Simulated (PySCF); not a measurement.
**Functional benchmark on one molecule**

Molecule: 3-Chloropyridine (SMILES Clc1cccnc1).

Molfile (atoms numbered from 1):
```
C5H4ClN
     RDKit          3D

 11 11  0  0  0  0  0  0  0  0999 V2000
    2.8717    0.9155   -0.0900 Cl  0  0  0  0  0  0  0  0  0  0  0  0
    1.2573    0.3039   -0.0433 C   0  0  0  0  0  0  0  0  0  0  0  0
    0.1675    1.1701   -0.0177 C   0  0  0  0  0  0  0  0  0  0  0  0
   -1.1066    0.6118    0.0206 C   0  0  0  0  0  0  0  0  0  0  0  0
   -1.2288   -0.7774    0.0315 C   0  0  0  0  0  0  0  0  0  0  0  0
   -0.1836   -1.6002    0.0066 N   0  0  0  0  0  0  0  0  0  0  0  0
    1.0344   -1.0761   -0.0300 C   0  0  0  0  0  0  0  0  0  0  0  0
    0.3226    2.2506   -0.0277 H   0  0  0  0  0  0  0  0  0  0  0  0
   -1.9940    1.2477    0.0420 H   0  0  0  0  0  0  0  0  0  0  0  0
   -2.2190   -1.2452    0.0620 H   0  0  0  0  0  0  0  0  0  0  0  0
    1.8870   -1.7636   -0.0502 H   0  0  0  0  0  0  0  0  0  0  0  0
  1  2  1  0
  2  3  1  0
  3  4  2  0
  4  5  1  0
  5  6  2  0
  6  7  1  0
  7  2  2  0
  3  8  1  0
  4  9  1  0
  5 10  1  0
  7 11  1  0
M  END
```

Geometry PBE0-D3(BJ)/def2-SVP throughout; GIAO in PySCF 2.14, gas phase, one conformer, non-relativistic; equivalent atoms averaged; basis pcSseg-1.

Reference values (estimated from measurements, as parent shift plus tabulated substituent increments; solution, not stated per compound (mostly CDCl3 or CCl4); Pretsch, Buehlmann, Badertscher, Structure Determination of Organic Compounds, 4th ed. (2009)): δ(C7) = 149.5 ppm, δ(C2) = 131.8 ppm, δ(C3) = 135.5 ppm, δ(C4) = 124.3 ppm, δ(C5) = 148.4 ppm, δ(H11) = 8.68 ppm, δ(H8) = 7.62 ppm, δ(H9) = 7.30 ppm. Computed shifts are taken against TMS, calculated as an isolated molecule at each level.

Question: How do the functionals LDA, PBE, OPBE, KT2, PBE0, B97-2, CAM-B3LYP, wB97X-D, LC-wPBE perform against the reference? Times are CPU seconds on shared hosts with different chips, so compare them loosely; the GGAs took longer than the global hybrids here, which isn't the general rule, and the cause wasn't traced.

Answer: 
```tsv
functional	kind	C7	C2	C3	C4	C5	H11	H8	H9	mean abs. error C	mean abs. error H	core-s
LDA	LDA	158.5	149.4	142.8	132.5	155.5	8.71	7.54	7.14	9.8	0.09	16
PBE	GGA	152.6	143.1	137.6	127.2	149.6	8.60	7.44	7.03	4.1	0.18	31
OPBE	GGA	146.3	135.7	131.9	122.0	143.5	8.65	7.52	7.15	3.6	0.09	35
KT2	GGA	144.0	134.7	129.7	119.5	140.7	8.36	7.30	6.84	5.3	0.37	30
PBE0	global hybrid	155.6	142.8	141.3	128.9	152.9	8.72	7.64	7.19	6.4	0.06	12
B97-2	global hybrid	152.2	140.0	138.1	125.9	149.6	8.64	7.57	7.11	3.3	0.09	22
CAM-B3LYP	range-separated hybrid	159.5	146.0	145.5	131.9	157.0	8.68	7.64	7.14	10.1	0.06	18
wB97X-D	range-separated hybrid	157.0	143.0	143.1	129.6	154.6	8.74	7.69	7.20	7.6	0.08	22
LC-wPBE	range-separated hybrid	161.5	144.4	148.1	133.4	159.4	8.82	7.84	7.35	11.5	0.14	34
```

For 13C the closest is B97-2 (3.3 ppm) and the furthest LC-wPBE (11.5 ppm).

For 1H the closest is PBE0 (0.06 ppm, with CAM-B3LYP, wB97X-D practically level) and the furthest KT2 (0.37 ppm). One molecule is a small sample, and vibrational and solvent effects are absent from the calculation.
